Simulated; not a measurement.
Reactions of AlH5S2Si, SMILES `[SiH3][S][AlH][SH]`.

Isolated molecules relaxed with PBE0-D4/def2-TZVP; ΔE leaves out vibrations. CCSD(T)/CBS adds triple-zeta CCSD(T) − MP2 to the extrapolated MP2 energy (def2 sets, frozen cores). This one scheme is used for every species. Functionals use def2-TZVPP. For As, Br outer-core shells are correlated without core-valence functions, which leaves a few kJ/mol of doubt a bond. Scalar relativity is left out up to krypton. Each species was taken in one conformer, which may not be the lowest.

| reaction | CCSD(T)/CBS(def2) (kJ/mol) |
| --- | --- |
| `[SiH3][S][AlH][SH]` + `CC(C)CS` → `C[CH](C)[AlH][SH]` + `[SiH3]SCS` | 165 |
| `[SiH3][S][AlH][SH]` + `C=CS` → `C=CS[SiH3]` + `[SH][AlH][SH]` | 7 |
| `[SiH3][S][AlH][SH]` + `[SiH3]C[AsH2]` → `[SiH3]C[AsH][SiH3]` + `[SH][AlH][SH]` | 35 |
| `[SiH3][S][AlH][SH]` + `C[SiH2]N` → `C[SiH2]N[SiH3]` + `[SH][AlH][SH]` | 5 |
| `[SiH3][S][AlH][SH]` + H₂ → `[AlH2][S][SiH3]` + H₂S | 99 |
| `[SiH3][S][AlH][SH]` + HBr → `[SH][AlH][Br]` + `[SiH3]S` | -43 |
| `[SiH3][S][AlH][SH]` + `OB(O)Cl` → `OB(Cl)O[SiH3]` + `[SH][AlH][SH]` | -27 |
| `[SiH3][S][AlH][SH]` + `OCF` → `[AlH2][SH]` + `OC(F)S[SiH3]` | ? |
| `[SiH3][S][AlH][SH]` + H₂S → `[SH][AlH][SH]` + `[SiH3]S` | ? |
| `[SiH3][S][AlH][SH]` + H₂O → `[OH][AlH][SH]` + `[SiH3]S` | ? |

(1) Fill in the missing values. (An estimate is asked.)

Largest T1 diagnostic: 0.012, for `OC(F)S[SiH3]`.

Answers

(1) The program gave: `[SiH3][S][AlH][SH]` + `OCF` → `[AlH2][SH]` + `OC(F)S[SiH3]`: +166.1 kJ/mol; `[SiH3][S][AlH][SH]` + H₂S → `[SH][AlH][SH]` + `[SiH3]S`: +8.0 kJ/mol; `[SiH3][S][AlH][SH]` + H₂O → `[OH][AlH][SH]` + `[SiH3]S`: -10.5 kJ/mol.

Wall times of runs on species here (2 to 15 atoms): PBE0-D4/def2-TZVPP single point (24 runs), 0.05 to 17 s each on 2 to 4 threads, plus one NVIDIA H100 GPU for one of the runs; PBE0-D4/def2-TZVP vibrational analysis (22 runs), 0.15 s to 4.6 min each on 2 to 4 threads. They ran on various AMD EPYC, Arm Neoverse and Intel Xeon processors (where recorded). Some hosts and some GPUs were shared with other jobs. The program was a development build.
